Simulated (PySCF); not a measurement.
**(F2In-mu-F)2: computed shieldings and shifts**

(F2In-mu-F)2, F6In2, point group D2h.

Geometry:
```csv
atom,x (Å),y (Å),z (Å)
In1,1.315,0.660,-0.801
F2,1.378,2.586,-0.693
F3,2.466,-0.639,-1.642
F4,0.723,-0.102,1.074
In5,-1.283,-0.682,0.779
F6,-2.418,0.619,1.639
F7,-1.353,-2.606,0.657
F8,-0.689,0.078,-1.096
```

GIAO calculations in PySCF on the PBE0-D3(BJ)/def2-SVP structure: isolated species, scalar relativity only through the core potential, equivalent atoms averaged; basis pcSseg-1 (def2-TZVP on In).

Problem. Give the isotropic shieldings (ppm) with KT2, PBE0.

Solution. 
| atoms | environment | KT2 | PBE0 |
| --- | --- | --- | --- |
| F4/F8 | fluorine bonded to 2 In | 331.2 | 370.0 |
| F2/F3/F6/F7 | fluorine bonded to In | 335.4 | 387.1 |
| HOMO–LUMO gap (eV) | – | 4.65 | 7.60 |

Problem. And the chemical shifts, against references computed in the same way?

Solution. 
```csv
atoms,"nucleus, reference",KT2,PBE0
F4/F8,"19F, CFCl3",-192.6,-192.7
F2/F3/F6/F7,"19F, CFCl3",-196.8,-209.8
```

Problem. Which part of the shielding of F4/F8 depends on the functional?

Solution. Diamagnetic: KT2 476, PBE0 476 ppm; paramagnetic: KT2 -145, PBE0 -106 ppm. The diamagnetic part, set mainly by inner electrons, hardly moves; the paramagnetic part goes with low-lying magnetically allowed excitations and carries the spread.

In is described by an effective core potential, so it has no shielding of its own here; spin–orbit effects on the atoms bonded to it, which can be large, are absent, and the values of these neighbours are rough. Unscaled 19F shifts against computed CFCl3 carry errors that often reach 10 to 50 ppm.

Wall times with 8 atoms in the input: KT2/pcSseg-1 In:def2-TZVP NMR shielding, 55 s; PBE0/pcSseg-1 In:def2-TZVP NMR shielding, 57 s. They ran on one thread of Arm Neoverse N1. This isn't a like-for-like benchmark. The hosts were shared, so the times are rough.
